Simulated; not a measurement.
Geometry (Å), basis def2-TZVP:
```xyz
3

Na    -1.05766    -0.73548    -0.82332
O      0.30022     0.02059     0.23359
H      0.74244     0.68505     0.60725
```

Output of a run of the program:

```
WARN dft: RAYON_NUM_THREADS=1 ignored (pool sized by the plan → 1); use --threads N
Functional definition: B3LYP
integrals: 0.01 GiB planned
472 factors; their error is unknown
mean field: 0.18 GiB planned
mean field evaluation 1: about -6475.4884 eV, gradient 2.3e1 eV
mean field evaluation 2: about -6474.6102 eV, gradient 2.8e1 eV
mean field evaluation 4: about -6477.1502 eV, gradient 1.3e-1 eV
mean field evaluation 8: about -6477.1725 eV, gradient 1.4e-2 eV
mean field evaluation 16: about -6477.1725 eV, gradient 9.2e-6 eV
mean field evaluation 32: about -6477.0941 eV, gradient 5.1e0 eV
mean field -6477.17246850 eV, -238.0316978324 hartree, gradient 1.8e-9 eV, S^2 2.002034; 1 other end points of the search recorded, 0 dependent functions left out
the calculation of the forces begins
reference -6477.17265846 eV, -238.0317048132 hartree; 11, 9 occupied and 58, 60 virtual orbitals, 472 factors
relax step   1: F+E_penalty+E_count = -6477.20880145 eV  Δ(F+E_penalty+E_count) = +0.000e0 eV  max|allowed force component| = 4.873e0 eV/Å  Δτ_max = 0.0000 Å  (97 SCF iters, accepted)
these checks for a lower state are left out or cut short: starts, cluster_reference, orbital_swaps, neighbouring_geometries, increment
integrals: 0.01 GiB planned
472 factors; their error is unknown
mean field: 0.18 GiB planned
mean field -6477.70664675 eV, -238.0513285209 hartree, gradient 7.2e-6 eV, S^2 2.002187; 0 other end points of the search recorded, 0 dependent functions left out
the calculation of the forces begins
reference -6477.70684264 eV, -238.0513357195 hartree; 11, 9 occupied and 58, 60 virtual orbitals, 472 factors
relax step   2: F+E_penalty+E_count = -6477.74246397 eV  Δ(F+E_penalty+E_count) = -5.337e-1 eV  max|allowed force component| = 1.392e0 eV/Å  Δτ_max = 0.0913 Å  (43 SCF iters, accepted)
these checks for a lower state are left out or cut short: starts, cluster_reference, orbital_swaps, neighbouring_geometries, increment
integrals: 0.01 GiB planned
472 factors; their error is unknown
mean field: 0.18 GiB planned
mean field -6477.94032455 eV, -238.0599160216 hartree, gradient 9.0e-6 eV, S^2 2.002290; 0 other end points of the search recorded, 0 dependent functions left out
the calculation of the forces begins
reference -6477.94052854 eV, -238.0599235181 hartree; 11, 9 occupied and 58, 60 virtual orbitals, 472 factors
relax step   3: F+E_penalty+E_count = -6477.97520762 eV  Δ(F+E_penalty+E_count) = -2.327e-1 eV  max|allowed force component| = 5.106e-1 eV/Å  Δτ_max = 0.1257 Å  (43 SCF iters, accepted)
these checks for a lower state are left out or cut short: starts, cluster_reference, orbital_swaps, neighbouring_geometries, increment
integrals: 0.01 GiB planned
472 factors; their error is unknown
mean field: 0.18 GiB planned
mean field evaluation 64: about -6478.0385 eV, gradient 4.1e-5 eV
mean field -6478.03847144 eV, -238.0635228533 hartree, gradient 2.5e-6 eV, S^2 2.002413; 0 other end points of the search recorded, 0 dependent functions left out
the calculation of the forces begins
reference -6478.03868590 eV, -238.0635307346 hartree; 11, 9 occupied and 58, 60 virtual orbitals, 472 factors
relax step   4: F+E_penalty+E_count = -6478.07313943 eV  Δ(F+E_penalty+E_count) = -9.793e-2 eV  max|allowed force component| = 1.784e-1 eV/Å  Δτ_max = 0.1715 Å  (47 SCF iters, accepted)
these checks for a lower state are left out or cut short: starts, cluster_reference, orbital_swaps, neighbouring_geometries, increment
integrals: 0.01 GiB planned
472 factors; their error is unknown
mean field: 0.18 GiB planned
mean field -6478.05648451 eV, -238.0641848213 hartree, gradient 8.2e-6 eV, S^2 2.002483; 0 other end points of the search recorded, 0 dependent functions left out
the calculation of the forces begins
reference -6478.05670472 eV, -238.0641929138 hartree; 11, 9 occupied and 58, 60 virtual orbitals, 472 factors
relax step   5: F+E_penalty+E_count = -6478.09395385 eV  Δ(F+E_penalty+E_count) = -2.081e-2 eV  max|allowed force component| = 2.652e-1 eV/Å  Δτ_max = 0.1345 Å  (40 SCF iters, accepted)
these checks for a lower state are left out or cut short: starts, cluster_reference, orbital_swaps, neighbouring_geometries, increment
integrals: 0.01 GiB planned
472 factors; their error is unknown
mean field: 0.18 GiB planned
mean field evaluation 96: about -6478.0579 eV, gradient 3.9e-6 eV
mean field -6478.05791535 eV, -238.0642374039 hartree, gradient 3.9e-6 eV, S^2 2.002525; 0 other end points of the search recorded, 0 dependent functions left out
the calculation of the forces begins
reference -6478.05813695 eV, -238.0642455473 hartree; 11, 9 occupied and 58, 60 virtual orbitals, 472 factors
relax step   6: F+E_penalty+E_count = -6478.09777015 eV  Δ(F+E_penalty+E_count) = -3.816e-3 eV  max|allowed force component| = 3.903e-2 eV/Å  Δτ_max = 0.0447 Å  (44 SCF iters, accepted)
these checks for a lower state are left out or cut short: starts, cluster_reference, orbital_swaps, neighbouring_geometries, increment
integrals: 0.01 GiB planned
472 factors; their error is unknown
mean field: 0.18 GiB planned
mean field -6478.05585259 eV, -238.0641615985 hartree, gradient 5.0e-6 eV, S^2 2.002567; 0 other end points of the search recorded, 0 dependent functions left out
the calculation of the forces begins
reference -6478.05607518 eV, -238.0641697789 hartree; 11, 9 occupied and 58, 60 virtual orbitals, 472 factors
relax step   7: F+E_penalty+E_count = -6478.09855636 eV  Δ(F+E_penalty+E_count) = -7.862e-4 eV  max|allowed force component| = 3.419e-1 eV/Å  Δτ_max = 0.0420 Å  (43 SCF iters, accepted)
these checks for a lower state are left out or cut short: starts, cluster_reference, orbital_swaps, neighbouring_geometries, increment
integrals: 0.01 GiB planned
472 factors; their error is unknown
mean field: 0.18 GiB planned
mean field -6478.04372369 eV, -238.0637158698 hartree, gradient 7.1e-6 eV, S^2 2.002567; 0 other end points of the search recorded, 0 dependent functions left out
the calculation of the forces begins
reference -6478.04395077 eV, -238.0637242148 hartree; 11, 9 occupied and 58, 60 virtual orbitals, 472 factors
relax step   8: F+E_penalty+E_count = -6478.10027992 eV  Δ(F+E_penalty+E_count) = -1.724e-3 eV  max|allowed force component| = 3.461e-1 eV/Å  Δτ_max = 0.0957 Å  (40 SCF iters, accepted)
these checks for a lower state are left out or cut short: starts, cluster_reference, orbital_swaps, neighbouring_geometries, increment
integrals: 0.01 GiB planned
472 factors; their error is unknown
mean field: 0.18 GiB planned
mean field evaluation 128: about -6478.0515 eV, gradient 6.8e-6 eV
mean field -6478.05147948 eV, -238.0640008899 hartree, gradient 3.4e-6 eV, S^2 2.002576; 0 other end points of the search recorded, 0 dependent functions left out
the calculation of the forces begins
reference -6478.05170438 eV, -238.0640091548 hartree; 11, 9 occupied and 58, 60 virtual orbitals, 472 factors
relax step   9: F+E_penalty+E_count = -6478.10182490 eV  Δ(F+E_penalty+E_count) = -1.545e-3 eV  max|allowed force component| = 8.437e-3 eV/Å  Δτ_max = 0.0342 Å  (45 SCF iters, accepted)
these checks for a lower state are left out or cut short: starts, cluster_reference, orbital_swaps, neighbouring_geometries, increment
integrals: 0.01 GiB planned
472 factors; their error is unknown
mean field: 0.18 GiB planned
mean field -6478.04921154 eV, -238.0639175446 hartree, gradient 2.9e-6 eV, S^2 2.002583; 0 other end points of the search recorded, 0 dependent functions left out
the calculation of the forces begins
reference -6478.04943727 eV, -238.0639258401 hartree; 11, 9 occupied and 58, 60 virtual orbitals, 472 factors
relax step  10: F+E_penalty+E_count = -6478.10198408 eV  Δ(F+E_penalty+E_count) = -1.592e-4 eV  max|allowed force component| = 1.141e-2 eV/Å  Δτ_max = 0.0134 Å  (46 SCF iters, accepted)
these checks for a lower state are left out or cut short: starts, cluster_reference, orbital_swaps, neighbouring_geometries, increment
integrals: 0.01 GiB planned
472 factors; their error is unknown
mean field: 0.18 GiB planned
mean field -6478.04897797 eV, -238.0639089609 hartree, gradient 4.7e-6 eV, S^2 2.002582; 0 other end points of the search recorded, 0 dependent functions left out
the calculation of the forces begins
reference -6478.04920379 eV, -238.0639172599 hartree; 11, 9 occupied and 58, 60 virtual orbitals, 472 factors
relax step  11: F+E_penalty+E_count = -6478.10198746 eV  Δ(F+E_penalty+E_count) = -3.381e-6 eV  max|allowed force component| = 1.705e-4 eV/Å  Δτ_max = 0.0018 Å  (34 SCF iters, accepted)
integrals: 0.01 GiB planned
472 factors; their error is unknown
mean field: 0.18 GiB planned
mean field evaluation 160: about -6478.0242 eV, gradient 3.0e-1 eV
mean field -6478.04897797 eV, -238.0639089609 hartree, gradient 4.7e-6 eV, S^2 2.002582; 2 other end points of the search recorded, 0 dependent functions left out
the calculation of the forces begins
reference -6478.04920379 eV, -238.0639172599 hartree; 11, 9 occupied and 58, 60 virtual orbitals, 472 factors
Total energy: -6478.10221329 eV, -238.0658653228 hartree
Atom 0 at    -1.397043    -0.818388    -1.080016 Å, force    -0.000049     0.000014    -0.000036 eV/Å
Atom 1 at     0.707331    -0.095991     0.526304 Å, force     0.000111     0.000156     0.000093 eV/Å
Atom 2 at     0.674714     0.884531     0.571227 Å, force    -0.000061    -0.000171    -0.000057 eV/Å
Dipole moment:     0.210042     0.243523     0.172399 e Å
```

Write an input that produces this run.

One answer among several that fit: 
Input:
```yaml
crystal:
  periodic: [false, false, false]
  atoms:
    - {symbol: Na, position_ang: [-1.05766352, -0.73548071, -0.82332438]}
    - {symbol: O, position_ang: [0.30022231, 0.02058718, 0.23359497]}
    - {symbol: H, position_ang: [0.74244325, 0.68504516, 0.60724559]}
basis:
  gaussian:
    orbitals: def2-TZVP
hamiltonian:
  xc: b3lyp
  dispersion: d3bj
magnetization: {spin_polarized: true, initial_magnetization: 2}
relax: {f_tol: 0.002, max_steps: 150}
```
